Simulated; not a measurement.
Consider the ligand exchange at the Sb–C bond: `C[CH](C)[SbH2]` + NH₃ → `[NH2][SbH2]` + `CCC`.

Computed with an electronic-structure code on PBE0-D4/def2-TZVP structures; ΔE is electronic, products minus reactants. CCSD(T)/CBS is the MP2 limit (def2-TZVPP, def2-QZVPP) plus CCSD(T) − MP2 in def2-TZVPP, frozen cores. This one scheme is used for every species. DFT in def2-TZVPP. B3LYP here is the variant with VWN-RPA as its local correlation; programs differ in this. def2 core potentials past Kr. For Sb outer-core shells are correlated without core-valence functions, which leaves a few kJ/mol of doubt a bond.

```tsv
level	ΔE (kJ/mol)
PBE0-D4	-3.1
BLYP	-20.3
B3LYP	-18.3
r2SCANh	-7.9
BHLYP	-18.8
RPA@PBE/def2-TZVPP	-1.8
HF/def2-SVP	-18.1
CCSD(T)/def2-TZVPP	0.5
```

Task: What does CCSD(T)/CBS give? (Estimate.)

Result: The calculation gave: +1.3 kJ/mol. The listed levels differ from it by -4.4, -21.6, -19.6, -9.2, -20.1, -3.1, -19.4, -0.8 kJ/mol.

Largest T1 diagnostic among the species: 0.013.

The D4 term adds +11.2 kJ/mol with B3LYP and +6.2 kJ/mol with PBE0; it sums over pairs of atoms, weighted by their polarisabilities, and B3LYP, whose exchange is more repulsive, gets the larger term. In def2-TZVPP, CCSD(T) changes the Hartree–Fock value by +26.1 kJ/mol (the triples alone add +3.5 kJ/mol) and MP2 changes it by +31.9 kJ/mol. Leaving LDA and LC-ωPBE aside and taking each functional with its dispersion term where it has one, the values, not all of them listed here, spread over 12.0 kJ/mol, from B97M-V to revPBE-D4. LDA lies +10.3 kJ/mol from PBE without D4.

CCSD(T)/CBS has its own doubt, a few kJ/mol and more with outer-core shells, so smaller differences from it don't rank the levels.

Wall times of runs on species here (4 to 13 atoms): LC-wPBE/def2-TZVPP single point (2 runs), 0.75 to 1.3 s each on 2 threads; PBE0-D4/def2-TZVPP single point (4 runs), 0.46 to 2.3 s each on 2 to 4 threads; PBE0-D4/def2-TZVP relaxation (4 runs), 2.4 to 15 s each on 2 to 4 threads; PBE0-D4/def2-TZVP vibrational analysis (4 runs), 7.5 s to 1.8 min each on 2 to 4 threads. They ran on AMD EPYC 7R13 or Intel Xeon Platinum 8488C (where recorded). Some hosts were shared with other jobs. The program was a development build.
